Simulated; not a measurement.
Input:
A basis named .json is the Basis Set Exchange file of that set.

Input:
```yaml
crystal:
  periodic: [false, false, false]
  atoms:
    - {symbol: C, position_ang: [0.00000000, 0.00000000, 0.00000000]}
    - {symbol: H, position_ang: [0.53559480, 0.93585773, 0.03753667]}
    - {symbol: H, position_ang: [-1.07886998, -0.00405594, -0.01111717]}
    - {symbol: H, position_ang: [0.54327518, -0.93180178, -0.02641950]}
basis:
  gaussian:
    orbitals: def2-TZVPPD.json
magnetization: {spin_polarized: true, initial_magnetization: 1}
correlation: {method: ccsd_t, electrons: outside_noble_gas}
```

Predict the final energy.

-39.76247 Eh (CCSD(T)/def2-TZVPPD). The basis has 88 functions.
